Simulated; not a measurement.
The structure below was handed to an optimiser as a first guess. B4Si2, start arrangement: chair, atoms in the order Si-B-B-B-Si-B.

```xyz
6

Si     1.7346     0.0000     0.3137
B      0.8673     1.5022    -0.3137
B     -0.8673     1.5022     0.3137
B     -1.7346     0.0000    -0.3137
Si    -0.8673    -1.5022     0.3137
B      0.8673    -1.5022    -0.3137
```
Charge 0, spin multiplicity 1.

### Question
Does this structure survive relaxation with B3LYP (VWN5)-D3(BJ)/def2-TZVP, restricted as run, and what comes out?

### Answer
After 20 energy evaluations the energy has fallen by 562.7 kJ/mol and the atoms rearrange to a network that is planar, 9 bonds (3 B with 3 neighbours, 1 B with 5 neighbours, 2 Si with 2 neighbours). Against the start: Newly counted as bonds: B2–B6 (3.00 → 1.73 Å), B3–B6 (3.53 → 1.70 Å), B4–B6 (3.00 → 1.73 Å). The end point (C2v): minimum.

Final geometry:
```xyz
6

Si     2.2172    -0.0503     0.3074
B      0.8735     1.2665    -0.1741
B     -0.6581     1.1399    -0.3510
B     -1.5335    -0.1232    -0.1741
Si    -1.0651    -1.9453     0.3074
B      0.1660    -0.2875     0.0844
```

Another start of this set ends 3.75 kJ/mol lower at this level (planar, 9 bonds (2 B with 3 neighbours, 2 B with 4 neighbours, 2 Si with 2 neighbours); C2h). The multiplicity was held at 1; other spin states were not compared, and one may lie lower. Bonds are judged by distance (1.2 times the sum of covalent radii, 1.32 for bridging hydrogen, 1.5 where pieces are held stiffly; atoms across a flat four-ring of two O, N, S or halogen bridges, and doubly bridged s-block atoms, are not joined).
